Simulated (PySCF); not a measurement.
Isomers of C6H14O. Method: TDDFT PBE0/def2-SVPD, vertical, gas phase, core orbitals frozen in the response in PySCF 2.14.0, density-fitted response routines. Geometries: GFN2-xTB; one conformer of each isolated species. Triplets are in the Tamm–Dancoff approximation.

A. `CCC[C@H](C)OC`
B. `C[C@@H]([C@@H](O)C)CC`
C. `CCOC(C)(C)C`

Lowest singlet levels (six at most, fewer where fewer were computed) with oscillator strengths:

1. 181 nm (f 0.001); 166 nm (f 0.010); 160 nm (f 0.008); 159 nm (f 0.010); 153 nm (f 0.018); 150 nm (f 0.001); T1 6.74 eV
2. 176 nm (f 0.013); 163 nm (f 0.000); 155 nm (f 0.008); 154 nm (f 0.004); 152 nm (f 0.003); 144 nm (f 0.007); T1 6.80 eV
3. 179 nm (f 0.008); 165 nm (f 0.012); 163 nm (f 0.021); 158 nm (f 0.013); 153 nm (f 0.006); 148 nm (f 0.010); T1 6.81 eV

Question: Match each spectrum to its molecule.

Answer: 1 = C, 2 = B, 3 = A.
- A: S1 at 6.94 eV, HOMO→LUMO (94%); Löwdin shares by element: HOMO oxygen 56%, carbon 26% or more (atoms not listed hold the other 18%); LUMO carbon 34% or more, hydrogen 6% or more (atoms not listed hold the other 59%); HOMO -7.31 and LUMO 0.80 eV.
- B: S1 at 7.04 eV, HOMO→LUMO (84%), HOMO→LUMO+1 (12%); Löwdin shares by element: HOMO oxygen 51%, carbon 34% or more (atoms not listed hold the other 15%); LUMO carbon 29% or more, oxygen 11% (atoms not listed hold the other 60%); HOMO -7.70 and LUMO 0.61 eV.
- C: S1 at 6.83 eV, HOMO→LUMO (98%); Löwdin shares by element: HOMO oxygen 56%, carbon 23% or more (atoms not listed hold the other 21%); LUMO carbon 39% or more (atoms not listed hold the other 61%); HOMO -7.24 and LUMO 0.68 eV; point group Cs.
A and B have S1 within 0.11 eV of each other; their strongest listed levels stand at 7.63 eV (f 0.021) and 7.04 eV (f 0.013).
A and C have S1 within 0.12 eV of each other; their strongest listed levels stand at 7.63 eV (f 0.021) and 8.11 eV (f 0.018).

Without π bonds the low states are Rydberg-like; a valence basis with one diffuse set may place them up to an eV too high.

Time and hardware: 3 timed runs behind this (TDDFT PBE0/def2-SVPD; inputs of 21 atoms) needed 56 s to 1.7 min of wall time each, on one thread of Arm Neoverse N1 or Intel Xeon Platinum 8488C. The hosts were shared with other jobs.
